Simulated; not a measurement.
CH₂NOSb, SMILES `O=[C]1[NH][SbH]1` at its PBE0-D4/def2-TZVP geometry, where that method's forces vanish. Total charge 0; spin multiplicity 1. Sb: def2 effective core potential.

```xyz
6

O     0.7421   -1.1752    1.4542
C     0.4324   -0.3315    0.6820
N    -0.3977    0.6359    0.4353
Sb    0.7351    0.6444   -1.3412
H    -1.2980    0.7977    0.8733
H    -0.2139   -0.5713   -2.1037
```

**Question.** What forces (eV/Å) does r2SCAN-D4/def2-TZVPP give on these atoms? (Best estimate.)

**Answer.** The calculation gave: 
```
O1   0.125 -0.376  0.362
C2  -0.062  0.164 -0.169
N3  -0.091  0.107  0.065
Sb4  0.091  0.129 -0.266
H5  -0.050  0.007  0.011
H6  -0.013 -0.031 -0.002
```

Wall time of a run on this molecule: PBE0-D4/def2-TZVP vibrational analysis, 89 s. It ran on 2 threads of Arm Neoverse V1. Shared host; development build.
